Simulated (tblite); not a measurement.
Compound: C₃H₈BFSi.
Atom-mapped SMILES: `[BH2:1][Si@@H:2]1[CH2:3][C@H:4]1[CH2:5][F:6]` (hydrogens: H7, H8 on B1; H9 on Si2; H10, H11 on C3; H12 on C4; H13, H14 on C5)

Computed with GFN2-xTB (tblite), gas phase: L-BFGS steps from a force-field or distance-geometry start until the largest atomic force falls under 0.01 eV/Å.

At the end of the run (lengths in Å): Si2–C4 1.935, Si2–C3 1.922, B1–Si2 1.902, C3–C4 1.497, C3–H10 1.080, C3–H11 1.080, C4–C5 1.497, B1–Si2–C3 119.9°, C3–C4–C5 117.9°, Si2–C4–C5 119.5°, B1–Si2–C4 118.6°, B1–Si2–C3–C4 -102°, Si2–C3–C4–C5 -112°, C3–C4–C5–F6 154°, H7–B1–Si2–C3 25°, H9–Si2–B1–H7 180°.

Task: These geometries were met on the way; a selection of coordinates is given. Order them by energy above the end point, lowest first.
A. Si2–C4 1.853, Si2–C3 1.868, B1–Si2 1.943, C3–C4 1.504, C3–H10 1.113, C3–H11 1.110, C4–C5 1.524, B1–Si2–C3 111.0°, C3–C4–C5 113.1°, Si2–C4–C5 114.7°, B1–Si2–C4 121.2°, B1–Si2–C3–C4 -114°, Si2–C3–C4–C5 -108°, C3–C4–C5–F6 134°, H7–B1–Si2–C3 66°, H9–Si2–B1–H7 -154°
B. Si2–C4 1.919, Si2–C3 1.932, B1–Si2 1.908, C3–C4 1.532, C3–H10 1.086, C3–H11 1.075, C4–C5 1.482, B1–Si2–C3 108.9°, C3–C4–C5 112.9°, Si2–C4–C5 116.4°, B1–Si2–C4 120.3°, B1–Si2–C3–C4 -114°, Si2–C3–C4–C5 -110°, C3–C4–C5–F6 135°, H7–B1–Si2–C3 70°, H9–Si2–B1–H7 -151°
C. Si2–C4 1.907, Si2–C3 1.913, B1–Si2 1.907, C3–C4 1.512, C3–H10 1.079, C3–H11 1.079, C4–C5 1.498, B1–Si2–C3 105.4°, C3–C4–C5 114.2°, Si2–C4–C5 118.7°, B1–Si2–C4 119.1°, B1–Si2–C3–C4 -116°, Si2–C3–C4–C5 -112°, C3–C4–C5–F6 137°, H7–B1–Si2–C3 79°, H9–Si2–B1–H7 -145°
D. Si2–C4 1.930, Si2–C3 1.945, B1–Si2 1.911, C3–C4 1.489, C3–H10 1.080, C3–H11 1.078, C4–C5 1.492, B1–Si2–C3 113.2°, C3–C4–C5 118.0°, Si2–C4–C5 122.2°, B1–Si2–C4 122.1°, B1–Si2–C3–C4 -113°, Si2–C3–C4–C5 -116°, C3–C4–C5–F6 148°, H7–B1–Si2–C3 48°, H9–Si2–B1–H7 -169°
E. Si2–C4 1.930, Si2–C3 1.903, B1–Si2 1.919, C3–C4 1.518, C3–H10 1.080, C3–H11 1.078, C4–C5 1.505, B1–Si2–C3 111.4°, C3–C4–C5 116.7°, Si2–C4–C5 122.5°, B1–Si2–C4 122.3°, B1–Si2–C3–C4 -115°, Si2–C3–C4–C5 -116°, C3–C4–C5–F6 143°, H7–B1–Si2–C3 62°, H9–Si2–B1–H7 -155°

Result: D (0.076 eV), E (0.136 eV), C (0.233 eV), B (0.382 eV), A (0.669 eV).

| step | E above end (eV) | rms distance from the end, all atoms (Å) | largest force (eV/Å) | rms shift of all bonds from the end (Å) |
| --- | --- | --- | --- | --- |
| 22 | 0.076 | 0.205 | 0.278 | 0.008 |
| 17 | 0.136 | 0.301 | 0.351 | 0.010 |
| 6 | 0.233 | 0.395 | 0.241 | 0.009 |
| 2 | 0.382 | 0.407 | 0.847 | 0.013 |
| 0 | 0.669 | 0.414 | 2.769 | 0.034 |

Rows stand in the order of the answer.

Cost: the GFN2-xTB geometry optimisation behind this (14 atoms in its input) took 0.34 s of wall time on one thread of Arm Neoverse V2, with a peak memory of 0.18 GiB. The host was shared, so the time is rough.
